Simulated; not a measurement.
A short molecular-dynamics run on (Me2Al-mu-NCS)2 (C₆H₁₂Al₂N₂S₂).

```yaml
crystal:
  periodic: [false, false, false]
  atoms:
    - {symbol: Al, position_ang: [0.040621, 1.262891, -0.776562]}
    - {symbol: C, position_ang: [-0.668473, 1.211042, -2.604558]}
    - {symbol: C, position_ang: [0.796079, 2.817284, 0.151167]}
    - {symbol: N, position_ang: [-1.225970, 0.314976, 0.452589]}
    - {symbol: C, position_ang: [-2.346225, 0.603409, 0.869101]}
    - {symbol: S, position_ang: [-3.780727, 0.972391, 1.402792]}
    - {symbol: Al, position_ang: [-0.036580, -1.265329, 0.773032]}
    - {symbol: C, position_ang: [0.671648, -1.175639, 2.600004]}
    - {symbol: C, position_ang: [-0.791634, -2.838218, -0.123086]}
    - {symbol: N, position_ang: [1.220773, -0.327487, -0.472930]}
    - {symbol: C, position_ang: [2.333087, -0.624614, -0.904116]}
    - {symbol: S, position_ang: [3.757519, -1.004969, -1.456602]}
    - {symbol: H, position_ang: [-1.512422, 1.922358, -2.731806]}
    - {symbol: H, position_ang: [0.108544, 1.495662, -3.345923]}
    - {symbol: H, position_ang: [-1.038728, 0.202301, -2.880919]}
    - {symbol: H, position_ang: [1.679630, 3.218965, -0.389507]}
    - {symbol: H, position_ang: [0.057922, 3.644480, 0.223816]}
    - {symbol: H, position_ang: [1.121270, 2.569784, 1.182730]}
    - {symbol: H, position_ang: [1.522380, -1.878730, 2.737834]}
    - {symbol: H, position_ang: [1.034758, -0.158114, 2.857174]}
    - {symbol: H, position_ang: [-0.102406, -1.453255, 3.348970]}
    - {symbol: H, position_ang: [-1.667541, -3.238878, 0.430797]}
    - {symbol: H, position_ang: [-1.126668, -2.610210, -1.155983]}
    - {symbol: H, position_ang: [-0.046839, -3.660119, -0.188013]}
basis:
  gaussian: {orbitals: def2-SVP}
magnetization: {spin_polarized: true, initial_magnetization: 0}
hamiltonian: {xc: {name: r2SCAN}}
md: {timestep: 0.5 fs, n_steps: 25, ensemble: nve, temperature: 500, initial_velocities: maxwell_boltzmann, seed: 789}
scf: {omitted_lower_state_checks: [starts]}
```

```sh
$ dft run in.yaml --threads 2 --pin off --events-out ev --progress --plain --max-ram 32768MiB --backend cuda --devices 0, --max-vram 18GiB
```

```json
{"step": "0", "time (fs)": "0.0", "potential energy (eV)": "-44241.3124", "kinetic (eV)": "1.4219", "T (K)": "500", "conserved (eV)": "-44239.8906"}
{"step": "1", "time (fs)": "0.5", "potential energy (eV)": "-44241.2890", "kinetic (eV)": "1.3988", "T (K)": "492", "conserved (eV)": "-44239.8902"}
{"step": "2", "time (fs)": "1.0", "potential energy (eV)": "-44241.2075", "kinetic (eV)": "1.3186", "T (K)": "464", "conserved (eV)": "-44239.8888"}
{"step": "3", "time (fs)": "1.5", "potential energy (eV)": "-44241.0898", "kinetic (eV)": "1.2031", "T (K)": "423", "conserved (eV)": "-44239.8867"}
{"step": "4", "time (fs)": "2.0", "potential energy (eV)": "-44240.9693", "kinetic (eV)": "1.0847", "T (K)": "381", "conserved (eV)": "-44239.8846"}
{"step": "5", "time (fs)": "2.5", "potential energy (eV)": "-44240.8796", "kinetic (eV)": "0.9963", "T (K)": "350", "conserved (eV)": "-44239.8832"}
{"step": "6", "time (fs)": "3.0", "potential energy (eV)": "-44240.8410", "kinetic (eV)": "0.9576", "T (K)": "337", "conserved (eV)": "-44239.8833"}
{"step": "7", "time (fs)": "3.5", "potential energy (eV)": "-44240.8522", "kinetic (eV)": "0.9675", "T (K)": "340", "conserved (eV)": "-44239.8847"}
{"step": "8", "time (fs)": "4.0", "potential energy (eV)": "-44240.8929", "kinetic (eV)": "1.0065", "T (K)": "354", "conserved (eV)": "-44239.8864"}
{"step": "9", "time (fs)": "4.5", "potential energy (eV)": "-44240.9351", "kinetic (eV)": "1.0471", "T (K)": "368", "conserved (eV)": "-44239.8879"}
{"step": "10", "time (fs)": "5.0", "potential energy (eV)": "-44240.9544", "kinetic (eV)": "1.0656", "T (K)": "375", "conserved (eV)": "-44239.8888"}
{"step": "11", "time (fs)": "5.5", "potential energy (eV)": "-44240.9363", "kinetic (eV)": "1.0473", "T (K)": "368", "conserved (eV)": "-44239.8890"}
{"step": "12", "time (fs)": "6.0", "potential energy (eV)": "-44240.8775", "kinetic (eV)": "0.9889", "T (K)": "348", "conserved (eV)": "-44239.8886"}
{"step": "13", "time (fs)": "6.5", "potential energy (eV)": "-44240.7849", "kinetic (eV)": "0.8973", "T (K)": "316", "conserved (eV)": "-44239.8876"}
{"step": "14", "time (fs)": "7.0", "potential energy (eV)": "-44240.6751", "kinetic (eV)": "0.7890", "T (K)": "277", "conserved (eV)": "-44239.8861"}
{"step": "15", "time (fs)": "7.5", "potential energy (eV)": "-44240.5724", "kinetic (eV)": "0.6881", "T (K)": "242", "conserved (eV)": "-44239.8844"}
{"step": "16", "time (fs)": "8.0", "potential energy (eV)": "-44240.5047", "kinetic (eV)": "0.6217", "T (K)": "219", "conserved (eV)": "-44239.8830"}
{"step": "17", "time (fs)": "8.5", "potential energy (eV)": "-44240.4931", "kinetic (eV)": "0.6104", "T (K)": "215", "conserved (eV)": "-44239.8827"}
{"step": "18", "time (fs)": "9.0", "potential energy (eV)": "-44240.5417", "kinetic (eV)": "0.6579", "T (K)": "231", "conserved (eV)": "-44239.8838"}
{"step": "19", "time (fs)": "9.5", "potential energy (eV)": "-44240.6332", "kinetic (eV)": "0.7473", "T (K)": "263", "conserved (eV)": "-44239.8859"}
{"step": "20", "time (fs)": "10.0", "potential energy (eV)": "-44240.7360", "kinetic (eV)": "0.8481", "T (K)": "298", "conserved (eV)": "-44239.8880"}
{"step": "21", "time (fs)": "10.5", "potential energy (eV)": "-44240.8169", "kinetic (eV)": "0.9275", "T (K)": "326", "conserved (eV)": "-44239.8895"}
{"step": "22", "time (fs)": "11.0", "potential energy (eV)": "-44240.8517", "kinetic (eV)": "0.9616", "T (K)": "338", "conserved (eV)": "-44239.8901"}
{"step": "23", "time (fs)": "11.5", "potential energy (eV)": "-44240.8306", "kinetic (eV)": "0.9409", "T (K)": "331", "conserved (eV)": "-44239.8897"}
{"step": "24", "time (fs)": "12.0", "potential energy (eV)": "-44240.7605", "kinetic (eV)": "0.8722", "T (K)": "307", "conserved (eV)": "-44239.8883"}
{"step": "25", "time (fs)": "12.5", "potential energy (eV)": "-44240.6633", "kinetic (eV)": "0.7770", "T (K)": "273", "conserved (eV)": "-44239.8862"}
```

Velocities are drawn at the set temperature; a run this short doesn't reach equilibrium.

Frames (Å, forces in eV/Å):

```xyz
24
time=0.0 fs
Al    0.041    1.263   -0.777   -0.020    0.000    0.010
C    -0.668    1.211   -2.605    0.001    0.024   -0.038
C     0.796    2.817    0.151    0.016    0.041   -0.009
N    -1.226    0.315    0.453   -0.509    0.131    0.189
C    -2.346    0.603    0.869    0.281   -0.073   -0.104
S    -3.781    0.972    1.403    0.372   -0.095   -0.139
Al   -0.037   -1.265    0.773   -0.021    0.010    0.004
C     0.672   -1.176    2.600    0.026   -0.033    0.065
C    -0.792   -2.838   -0.123   -0.002   -0.046    0.004
N     1.221   -0.327   -0.473    0.494   -0.131   -0.192
C     2.333   -0.625   -0.904   -0.257    0.069    0.100
S     3.758   -1.005   -1.457   -0.375    0.100    0.146
H    -1.512    1.922   -2.732    0.171   -0.152    0.001
H     0.109    1.496   -3.346   -0.179   -0.061    0.125
H    -1.039    0.202   -2.881    0.069    0.209    0.036
H     1.680    3.219   -0.390   -0.175   -0.056    0.132
H     0.058    3.644    0.224    0.169   -0.154   -0.003
H     1.121    2.570    1.183   -0.058    0.071   -0.205
H     1.522   -1.879    2.738   -0.198    0.177    0.002
H     1.035   -0.158    2.857   -0.076   -0.243   -0.036
H    -0.102   -1.453    3.349    0.204    0.070   -0.159
H    -1.668   -3.239    0.431    0.179    0.063   -0.132
H    -1.127   -2.610   -1.156    0.062   -0.067    0.205
H    -0.047   -3.660   -0.188   -0.174    0.146   -0.002
24
time=1.5 fs
Al    0.036    1.265   -0.775    0.028   -0.064   -0.141
C    -0.664    1.210   -2.625    1.085    0.183    0.665
C     0.813    2.812    0.162   -2.044    0.889   -0.094
N    -1.239    0.317    0.446   -0.159    0.077    0.096
C    -2.352    0.607    0.873    0.479   -0.157   -0.213
S    -3.777    0.969    1.409   -0.064    0.028    0.036
Al   -0.034   -1.258    0.772   -0.188   -0.211   -0.073
C     0.664   -1.177    2.604   -1.426    1.463   -0.688
C    -0.790   -2.851   -0.118    0.641    0.156   -0.743
N     1.224   -0.327   -0.481    0.318   -0.120    0.015
C     2.341   -0.625   -0.894   -0.588    0.148    0.073
S     3.752   -1.006   -1.456    0.045   -0.004    0.041
H    -1.499    1.885   -2.713   -0.765    0.527   -0.162
H     0.097    1.547   -3.349    0.027    0.025   -0.003
H    -0.981    0.222   -2.933   -0.251   -0.615   -0.138
H     1.652    3.210   -0.387    0.740    0.324   -0.469
H     0.022    3.685    0.182    1.318   -1.447    0.218
H     1.164    2.585    1.178   -0.149    0.099    0.160
H     1.482   -1.817    2.719    1.754   -1.507    0.246
H     1.053   -0.158    2.808   -0.341   -0.167    0.213
H    -0.099   -1.487    3.337    0.021    0.251    0.113
H    -1.660   -3.262    0.399   -0.320   -0.102    0.210
H    -1.109   -2.618   -1.175    0.248   -0.222    0.694
H    -0.029   -3.677   -0.163   -0.409    0.445   -0.056
24
time=3.0 fs
Al    0.031    1.267   -0.774    0.103   -0.125   -0.253
C    -0.658    1.209   -2.645    1.501    0.298    1.077
C     0.827    2.809    0.173   -2.750    1.071   -0.441
N    -1.252    0.319    0.440    0.279    0.000   -0.039
C    -2.357    0.611    0.876    0.565   -0.210   -0.281
S    -3.773    0.966    1.414   -0.479    0.144    0.208
Al   -0.031   -1.251    0.772   -0.350   -0.436   -0.158
C     0.653   -1.177    2.607   -1.626    1.767   -1.196
C    -0.788   -2.864   -0.114    0.936    0.405   -0.888
N     1.227   -0.326   -0.488    0.037   -0.076    0.253
C     2.348   -0.625   -0.884   -0.785    0.194    0.009
S     3.746   -1.007   -1.455    0.435   -0.103   -0.058
H    -1.502    1.859   -2.697   -1.180    0.728   -0.226
H     0.087    1.600   -3.352    0.157    0.103   -0.083
H    -0.929    0.229   -2.988   -0.361   -0.919   -0.200
H     1.639    3.208   -0.395    1.089    0.434   -0.734
H     0.014    3.697    0.145    1.636   -1.788    0.490
H     1.203    2.602    1.176   -0.208    0.114    0.399
H     1.477   -1.786    2.705    2.347   -2.023    0.260
H     1.064   -0.162    2.763   -0.501    0.025    0.463
H    -0.095   -1.515    3.327   -0.161    0.352    0.384
H    -1.659   -3.288    0.372   -0.568   -0.157    0.388
H    -1.087   -2.631   -1.179    0.276   -0.259    0.733
H    -0.020   -3.686   -0.140   -0.391    0.461   -0.107
24
time=4.5 fs
Al    0.026    1.269   -0.773    0.206   -0.189   -0.336
C    -0.649    1.209   -2.663    0.873    0.366    1.019
C     0.836    2.807    0.183   -1.866    0.942   -1.034
N    -1.264    0.321    0.434    0.756   -0.090   -0.200
C    -2.361    0.614    0.878    0.541   -0.232   -0.304
S    -3.770    0.962    1.420   -0.838    0.244    0.362
Al   -0.028   -1.244    0.771   -0.505   -0.657   -0.258
C     0.640   -1.173    2.608    0.240    0.334   -1.255
C    -0.784   -2.877   -0.112    0.627    0.562   -0.328
N     1.230   -0.326   -0.495   -0.330   -0.006    0.508
C     2.353   -0.625   -0.874   -0.826    0.202   -0.094
S     3.741   -1.008   -1.455    0.760   -0.186   -0.139
H    -1.528    1.847   -2.685   -0.630    0.208   -0.241
H     0.079    1.654   -3.356    0.125    0.097   -0.052
H    -0.884    0.217   -3.046   -0.242   -0.385    0.010
H     1.648    3.215   -0.417    0.567    0.080   -0.349
H     0.040    3.671    0.118    1.257   -1.349    0.691
H     1.238    2.622    1.183   -0.301    0.142    0.316
H     1.518   -1.795    2.696    0.585   -0.778    0.041
H     1.064   -0.165    2.728   -0.524    0.237    0.672
H    -0.095   -1.536    3.326   -0.189    0.414    0.503
H    -1.669   -3.316    0.352   -0.324    0.019    0.297
H    -1.059   -2.649   -1.169    0.159   -0.173    0.299
H    -0.020   -3.684   -0.118   -0.121    0.197   -0.128
24
time=6.0 fs
Al    0.021    1.271   -0.772    0.318   -0.253   -0.403
C    -0.639    1.209   -2.679   -0.038    0.398    0.712
C     0.842    2.807    0.191    0.136    0.050   -1.433
N    -1.276    0.323    0.428    1.206   -0.177   -0.358
C    -2.365    0.616    0.880    0.443   -0.232   -0.294
S    -3.767    0.959    1.426   -1.115    0.322    0.488
Al   -0.026   -1.237    0.770   -0.645   -0.854   -0.361
C     0.627   -1.169    2.607    1.827   -1.008   -1.045
C    -0.779   -2.888   -0.111    0.011    0.639    0.573
N     1.233   -0.325   -0.502   -0.733    0.080    0.752
C     2.357   -0.625   -0.864   -0.734    0.176   -0.228
S     3.736   -1.009   -1.454    0.997   -0.246   -0.189
H    -1.567    1.839   -2.679    0.288   -0.478   -0.273
H     0.074    1.710   -3.361   -0.041   -0.023    0.081
H    -0.844    0.198   -3.105   -0.076    0.445    0.357
H     1.668    3.222   -0.446   -0.198   -0.399    0.277
H     0.091    3.617    0.106    0.040    0.014    0.718
H     1.267    2.644    1.196   -0.429    0.153   -0.016
H     1.573   -1.821    2.689   -1.189    0.468   -0.109
H     1.054   -0.163    2.708   -0.460    0.335    0.795
H    -0.098   -1.548    3.335   -0.013    0.493    0.380
H    -1.686   -3.344    0.339    0.177    0.310    0.082
H    -1.027   -2.670   -1.152   -0.029   -0.018   -0.403
H    -0.021   -3.679   -0.100    0.258   -0.196   -0.104
24
time=7.5 fs
Al    0.016    1.273   -0.771    0.408   -0.299   -0.461
C    -0.629    1.210   -2.693   -0.558    0.469    0.474
C     0.848    2.807    0.196    2.361   -1.612   -1.429
N    -1.285    0.325    0.421    1.548   -0.243   -0.478
C    -2.367    0.619    0.881    0.332   -0.225   -0.274
S    -3.765    0.956    1.433   -1.294    0.373    0.577
Al   -0.024   -1.232    0.769   -0.772   -1.002   -0.448
C     0.617   -1.166    2.604    2.323   -1.501   -0.697
C    -0.774   -2.898   -0.108   -0.386    0.668    1.132
N     1.235   -0.324   -0.507   -1.087    0.160    0.955
C     2.359   -0.624   -0.855   -0.576    0.131   -0.372
S     3.731   -1.011   -1.454    1.140   -0.282   -0.207
H    -1.601    1.822   -2.679    0.894   -0.841   -0.303
H     0.067    1.766   -3.365   -0.216   -0.198    0.224
H    -0.806    0.188   -3.155    0.021    0.954    0.604
H     1.685    3.222   -0.469   -0.643   -0.658    0.676
H     0.142    3.565    0.109   -1.750    1.995    0.539
H     1.286    2.670    1.209   -0.504    0.098   -0.310
H     1.603   -1.838    2.679   -1.944    1.032   -0.132
H     1.033   -0.154    2.704   -0.387    0.253    0.805
H    -0.101   -1.549    3.351    0.227    0.557    0.100
H    -1.699   -3.366    0.327    0.540    0.511   -0.059
H    -0.996   -2.692   -1.144   -0.152    0.089   -0.866
H    -0.017   -3.678   -0.083    0.475   -0.432   -0.049
24
time=9.0 fs
Al    0.012    1.274   -0.771    0.459   -0.307   -0.508
C    -0.620    1.212   -2.707   -0.581    0.624    0.493
C     0.858    2.804    0.199    2.589   -1.962   -1.377
N    -1.293    0.326    0.413    1.708   -0.272   -0.529
C    -2.369    0.621    0.882    0.272   -0.227   -0.272
S    -3.764    0.953    1.440   -1.369    0.397    0.625
Al   -0.023   -1.227    0.767   -0.887   -1.088   -0.507
C     0.612   -1.166    2.600    2.074   -1.217   -0.343
C    -0.769   -2.907   -0.103   -0.249    0.648    0.853
N     1.235   -0.324   -0.511   -1.302    0.207    1.088
C     2.361   -0.623   -0.846   -0.442    0.089   -0.499
S     3.728   -1.012   -1.453    1.198   -0.293   -0.194
H    -1.616    1.787   -2.686    0.965   -0.802   -0.300
H     0.057    1.817   -3.364   -0.284   -0.325    0.283
H    -0.767    0.197   -3.193    0.048    0.916    0.627
H     1.689    3.208   -0.479   -0.628   -0.604    0.697
H     0.158    3.554    0.124   -2.107    2.414    0.415
H     1.295    2.698    1.215   -0.436   -0.033   -0.326
H     1.593   -1.834    2.666   -1.820    1.028   -0.071
H     1.004   -0.140    2.718   -0.327    0.020    0.692
H    -0.100   -1.539    3.370    0.351    0.525   -0.163
H    -1.701   -3.377    0.315    0.554    0.513   -0.044
H    -0.968   -2.712   -1.153   -0.123    0.062   -0.636
H    -0.004   -3.685   -0.068    0.335   -0.312   -0.002
24
time=10.5 fs
Al    0.008    1.275   -0.771    0.469   -0.279   -0.544
C    -0.611    1.215   -2.720   -0.159    0.843    0.830
C     0.873    2.798    0.199    0.245   -0.404   -1.270
N    -1.297    0.327    0.404    1.654   -0.254   -0.491
C    -2.370    0.622    0.883    0.289   -0.248   -0.302
S    -3.764    0.951    1.447   -1.338    0.393    0.629
Al   -0.023   -1.223    0.765   -0.987   -1.118   -0.536
C     0.610   -1.168    2.595    1.070   -0.184   -0.104
C    -0.765   -2.915   -0.097    0.397    0.638   -0.024
N     1.233   -0.322   -0.513   -1.317    0.204    1.137
C     2.361   -0.622   -0.838   -0.402    0.068   -0.589
S     3.725   -1.014   -1.453    1.181   -0.282   -0.155
H    -1.612    1.735   -2.698    0.466   -0.426   -0.251
H     0.040    1.862   -3.357   -0.202   -0.323    0.216
H    -0.727    0.226   -3.218    0.051    0.340    0.393
H     1.681    3.182   -0.474   -0.152   -0.255    0.310
H     0.132    3.590    0.147   -0.438    0.641    0.372
H     1.294    2.725    1.215   -0.243   -0.196   -0.069
H     1.545   -1.809    2.652   -0.764    0.418    0.056
H     0.968   -0.126    2.746   -0.237   -0.252    0.471
H    -0.091   -1.517    3.386    0.271    0.354   -0.287
H    -1.692   -3.377    0.302    0.211    0.319    0.114
H    -0.943   -2.732   -1.175   -0.018   -0.041    0.074
H     0.017   -3.699   -0.052   -0.046    0.043    0.022
24
time=12.5 fs
Al    0.004    1.276   -0.772    0.450   -0.206   -0.587
C    -0.601    1.222   -2.735    0.757    1.037    1.560
C     0.892    2.789    0.197   -2.761    0.991   -0.516
N    -1.300    0.327    0.392    1.291   -0.169   -0.311
C    -2.371    0.623    0.883    0.392   -0.293   -0.379
S    -3.765    0.948    1.457   -1.131    0.346    0.561
Al   -0.023   -1.219    0.761   -1.079   -1.109   -0.535
C     0.610   -1.171    2.588   -1.472    2.056   -0.044
C    -0.758   -2.923   -0.090    1.382    0.730   -1.022
N     1.227   -0.320   -0.513   -1.023    0.132    1.074
C     2.361   -0.620   -0.829   -0.512    0.079   -0.649
S     3.723   -1.017   -1.453    1.051   -0.238   -0.067
H    -1.594    1.654   -2.723   -0.765    0.283   -0.141
H     0.013    1.911   -3.341    0.057   -0.110   -0.023
H    -0.673    0.271   -3.240    0.120   -0.769   -0.128
H     1.667    3.140   -0.461    0.839    0.412   -0.548
H     0.088    3.655    0.190    1.352   -1.274    0.080
H     1.286    2.754    1.213    0.007   -0.381    0.261
H     1.465   -1.767    2.636    1.960   -1.290    0.287
H     0.913   -0.116    2.798    0.012   -0.434    0.100
H    -0.072   -1.478    3.398   -0.097   -0.051   -0.195
H    -1.675   -3.367    0.289   -0.425   -0.035    0.374
H    -0.910   -2.759   -1.200    0.045   -0.108    0.801
H     0.041   -3.715   -0.031   -0.451    0.401    0.048
```

It took 2.5 min on 2 threads of AMD EPYC 7R13 on a shared host and a share (18 GiB) of an NVIDIA H100 80GB HBM3, peak host memory 1.1 GiB.
